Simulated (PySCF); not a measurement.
**Static response to an electric field**

C₆H₁₃GaO.
Structure used (PBE0-D3(BJ)/def2-SVP), in Å, numbered top down from 1:
```
atom  x, y, z in Å
C1     2.849    0.777    0.570
C2     2.964   -0.532   -0.187
O3     1.749   -1.123   -0.543
Ga4    0.070   -0.572   -0.309
C5    -1.584   -1.481   -0.891
C6    -2.584   -0.325   -0.735
C7    -2.258    0.549    0.494
C8    -0.797    1.023    0.486
H9     2.319    1.540   -0.023
H10    2.301    0.645    1.517
H11    3.848    1.174    0.811
H12    3.540   -1.253    0.423
H13    3.559   -0.367   -1.106
H14   -1.817   -2.304   -0.192
H15   -1.566   -1.912   -1.902
H16   -2.542    0.315   -1.635
H17   -3.624   -0.687   -0.667
H18   -2.965    1.394    0.546
H19   -2.438   -0.054    1.404
H20   -0.661    1.885   -0.190
H21   -0.432    1.331    1.476
```

Level: PBE0/def2-SVPD (PySCF), static field, nuclei fixed, core orbitals frozen in the response. The polarisability tensor in these axes (au):

```
x   126.35  -0.76   2.16
y    -0.76  94.30   7.86
z     2.16   7.86  85.33
```

**Question.** What are the eigenvalues, a third of the trace, and Δα (Δα² = ½Σ(αi − αj)² over the three pairs)?

**Answer.** Principal values 80.66, 98.86 and 126.47 au; mean 102.00 au = 15.11 Å³ = 16.82 × 10⁻⁴⁰ C²·m²/J; Δα = 39.95 au (39 % of the mean).

**Question.** What is the dipole moment, and where does it point?

**Answer.** (-0.12, 1.04, 0.58) D, 1.20 D in size, pointing from the negative to the positive side. Measured along this direction, the outermost atoms are H15 at the negative end and H21 at the positive end.

**Question.** How large is μ²/3kT at 350 K beside α?

**Answer.** In Gaussian units μ²/3kT = 9.89 Å³ against 15.11 Å³, a ratio of 0.65; the Debye molar polarisation (4π/3)N_A(α + μ²/3kT) is 63.1 cm³/mol, leaving out the vibrational part.

**Question.** Give the eigenvalues of the traceless quadrupole moment Θ = ½Σq(3rr − r²1), origin at the centre of nuclear charge.

**Answer.** -7.09, 3.04, 4.05 D·Å. The values depend on the origin, since the dipole doesn't vanish. The electronic extent ⟨r²⟩ about the same centre is 1568 bohr², a root-mean-square distance of 2.23 Å for the 88 electrons.

**Question.** Molar refractivity from α?

**Answer.** Lorentz–Lorenz: R = (4π/3)N_A α = 2.5225 cm³/(mol·Å³) × 15.11 Å³ = 38.1 cm³/mol, in the limit of long wavelengths.

**Question.** Find the Langevin capture rate constant for H3O+ (19.018 u) meeting this molecule (170.022 u), k = 2.342 × 10⁻⁹ cm³/s × √(α in Å³ / reduced mass in u).

**Answer.** The reduced mass is 17.11 u, so k = 2.20 × 10⁻⁹ cm³/s. The formula leaves out the permanent dipole, which adds to the capture rate.

Isolated species at its PBE0-D3(BJ)/def2-SVP geometry (one conformer only). The calculation is non-relativistic, for gallium too.

Cost: the TDDFT PBE0/def2-SVPD run behind this (21 atoms in its input) took 7.3 min of wall time on one thread of Arm Neoverse V1, with a peak memory of 1.2 GiB. The host was shared with other jobs, which can slow a run.
